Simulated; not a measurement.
## Nudged elastic band run: PH11C20

input.yaml

```yaml
crystal:
  lattice:
    - [5.048742, 0.0, 0.0]
    - [0.0, 5.048742, 0.0]
    - [0.0, 0.0, 16.1647]
  atoms:
    - { symbol: H, position: [0.4277868, 0.0, 0.0618632] }
    - { symbol: H, position: [0.0722132, 0.0, 0.0618632] }
    - { symbol: H, position: [0.9277868, 0.0, 0.0618632] }
    - { symbol: H, position: [0.5722132, 0.0, 0.0618632] }
    - { symbol: H, position: [0.4277868, 0.5, 0.0618632] }
    - { symbol: H, position: [0.0722132, 0.5, 0.0618632] }
    - { symbol: H, position: [0.9277868, 0.5, 0.0618632] }
    - { symbol: H, position: [0.5722132, 0.5, 0.0618632] }
    - { symbol: C, position: [0.25, 0.0, 0.1011278] }
    - { symbol: C, position: [0.75, 0.0, 0.1011278] }
    - { symbol: C, position: [0.25, 0.5, 0.1011278] }
    - { symbol: C, position: [0.75, 0.5, 0.1011278] }
    - { symbol: C, position: [0.25, 0.25, 0.1563407] }
    - { symbol: C, position: [0.75, 0.25, 0.1563407] }
    - { symbol: C, position: [0.25, 0.75, 0.1563407] }
    - { symbol: C, position: [0.75, 0.75, 0.1563407] }
    - { symbol: C, position: [-0.00352975, 0.25006698, 0.20632272] }
    - { symbol: C, position: [0.50357772, 0.25002826, 0.20636185] }
    - { symbol: C, position: [0.00039786, 0.74980102, 0.21645044] }
    - { symbol: C, position: [0.49957312, 0.74977905, 0.21647998] }
    - { symbol: C, position: [-0.0007448, 0.01584389, 0.26800449] }
    - { symbol: C, position: [0.50061222, 0.01577005, 0.26806714] }
    - { symbol: C, position: [-0.00249881, 0.48429329, 0.26834376] }
    - { symbol: C, position: [0.50243633, 0.48426596, 0.26838411] }
    - { symbol: C, position: [0.24989487, 0.1104931, 0.30900272] }
    - { symbol: C, position: [0.75010175, 0.09083012, 0.31671672] }
    - { symbol: C, position: [0.24993706, 0.38686541, 0.30836997] }
    - { symbol: C, position: [0.75005701, 0.41575816, 0.31794599] }
    - { symbol: P, position: [0.75127527, 0.22185507, 0.42066722] }
    - { symbol: H, position: [0.51510362, 0.33259118, 0.45406204] }
    - { symbol: H, position: [0.75496165, -0.00601449, 0.47780734] }
    - { symbol: H, position: [0.9812641, 0.34140778, 0.45555257] }
basis:
  ecutwfc: 420.0
kpoints:
  mp_grid: { grid: [2, 2, 1] }
hamiltonian:
  xc: pbesol
  pseudopotentials: { kind: paw, paw: { folder: soft_1 } }
scf:
  occupations: { method: gaussian, width: 0.02 }
  lower_state_search: "off"
neb:
  images: 7
  f_tol: 0.05
  initial_path: idpp
  max_iterations: 31
  constraints: [{ sites: [0, 1, 2, 3, 4, 5, 6, 7, 8, 9, 10, 11, 12, 13, 14, 15] }]
  final_atoms:
    - { symbol: H, position: [0.42778688, 0.0, 0.0618632] }
    - { symbol: H, position: [0.07221316, 0.0, 0.0618632] }
    - { symbol: H, position: [0.92778692, 0.0, 0.0618632] }
    - { symbol: H, position: [0.5722132, 0.0, 0.0618632] }
    - { symbol: H, position: [0.42778688, 0.50000004, 0.0618632] }
    - { symbol: H, position: [0.07221316, 0.50000004, 0.0618632] }
    - { symbol: H, position: [0.92778692, 0.50000004, 0.0618632] }
    - { symbol: H, position: [0.5722132, 0.50000004, 0.0618632] }
    - { symbol: C, position: [0.25000002, 0.0, 0.10112777] }
    - { symbol: C, position: [0.75000006, 0.0, 0.10112777] }
    - { symbol: C, position: [0.25000002, 0.50000004, 0.10112777] }
    - { symbol: C, position: [0.75000006, 0.50000004, 0.10112777] }
    - { symbol: C, position: [0.25000002, 0.25000002, 0.15634067] }
    - { symbol: C, position: [0.75000006, 0.25000002, 0.15634067] }
    - { symbol: C, position: [0.25000002, 0.75000006, 0.15634067] }
    - { symbol: C, position: [0.75000006, 0.75000006, 0.15634067] }
    - { symbol: C, position: [-0.00413171, 0.24958963, 0.20648983] }
    - { symbol: C, position: [0.50408375, 0.24987241, 0.20641942] }
    - { symbol: C, position: [-2.478e-05, 0.75010884, 0.21646622] }
    - { symbol: C, position: [0.50008514, 0.75022827, 0.21642945] }
    - { symbol: C, position: [-0.00248745, 0.01677529, 0.26852424] }
    - { symbol: C, position: [0.50241107, 0.01720402, 0.26827465] }
    - { symbol: C, position: [-0.00226429, 0.48352429, 0.26768388] }
    - { symbol: C, position: [0.50250833, 0.48366273, 0.26768983] }
    - { symbol: C, position: [0.25007102, 0.11291775, 0.30919301] }
    - { symbol: C, position: [0.74955135, 0.09245493, 0.3201286] }
    - { symbol: C, position: [0.25014381, 0.38811194, 0.30869342] }
    - { symbol: C, position: [0.75025668, 0.41183454, 0.3176661] }
    - { symbol: P, position: [0.7432379, -0.03523213, 0.4290034] }
    - { symbol: H, position: [0.75008665, -0.5009099, 0.37987354] }
    - { symbol: H, position: [0.97369797, 0.10810417, 0.4548973] }
    - { symbol: H, position: [0.56580035, 0.1625919, 0.45987333] }
  order_check: true
```

Run as:

```bash
$ dft run input.yaml --threads 1 --pin off --max-ram 3072MiB --backend cpu --events-out ev --progress --plain --runs-dir out
```

Output, in part (warnings, iteration lines):

```
NEB end point (image 0): max|allowed force component| = 6.175e-3 eV/Å (the criterion of neb.relax_end_points is 1.000e-2)
NEB end point (image 8): max|allowed force component| = 1.172e-2 eV/Å (the criterion of neb.relax_end_points is 1.000e-2)
NEB iter   1: max|band force component| = 3.370e0 eV/Å  barrier→ = 1.9204 eV  barrier← = 4.5469 eV  Δτ_max = 0.2000 Å  (97 SCF iters)
NEB iter   2: max|band force component| = 1.729e0 eV/Å  barrier→ = 0.9580 eV  barrier← = 3.5845 eV  Δτ_max = 0.2000 Å  (60 SCF iters)
NEB iter   3: max|band force component| = 5.679e0 eV/Å  barrier→ = 0.9170 eV  barrier← = 3.5435 eV  Δτ_max = 0.1003 Å  (58 SCF iters)
NEB iter   4: max|band force component| = 4.445e-1 eV/Å  barrier→ = 0.5689 eV  barrier← = 3.1955 eV  CI = image 4  Δτ_max = 0.1976 Å  (55 SCF iters)
NEB iter   5: max|band force component| = 4.870e-1 eV/Å  barrier→ = 0.5695 eV  barrier← = 3.1961 eV  CI = image 4  Δτ_max = 0.1007 Å  (57 SCF iters)
NEB iter   6: max|band force component| = 3.740e-1 eV/Å  barrier→ = 0.5507 eV  barrier← = 3.1772 eV  CI = image 4  Δτ_max = 0.1005 Å  (55 SCF iters)
NEB iter   7: max|band force component| = 6.811e-1 eV/Å  barrier→ = 0.5408 eV  barrier← = 3.1673 eV  CI = image 4  Δτ_max = 0.0504 Å  (54 SCF iters)
NEB iter   8: max|band force component| = 4.199e-1 eV/Å  barrier→ = 0.5357 eV  barrier← = 3.1623 eV  CI = image 4  Δτ_max = 0.0501 Å  (53 SCF iters)
[... lines left out ...]
Error: NEB band did not converge after 31 iterations: max|band force component| = 1.71e0 eV/Å (threshold 5.0e-2); raise `neb.max_iterations` in a new run, which can start from the last band evaluated (`neb.initial_path`, with `crystal.atoms` and `neb.final_atoms` set to its first and last images), …
```

The run ended unconverged. The band didn't meet its force threshold, so its energies are provisional: the largest band force was still 1.71 eV/Å, and over the last iterations the top stayed at 0.21 eV. Neighbouring images lie up to 2.2 Å apart, so the band is torn or far too coarse. Limits of this set-up: coarse k mesh, thin slab, slab without dipole correction, no dispersion correction for a molecule that may bind weakly, PAW files made for another functional.

Final band (atoms are numbered from 1 in the order of the input):

```tsv
image	path coordinate (Å)	energy (eV)	C28–P29 (Å)	P29–H30 (Å)	C28–H30 (Å)
0	0.00	0.000	1.93	1.42	2.53
1	0.62	0.051	2.04	1.41	2.61
2	1.24	0.158	2.22	1.41	2.72
3	1.86	0.207	2.47	1.41	2.85
4	3.32	0.010	2.86	1.42	3.26
5	5.09	-1.919	2.87	1.44	2.92
6	7.27	0.027	2.14	1.46	2.44
7	9.46	-2.349	3.00	2.13	1.11
8	11.64	-2.627	2.89	2.48	1.10
```

Run time: 27 min on 1 thread of Arm Neoverse V1 (shared host), peak memory 0.92 GiB.
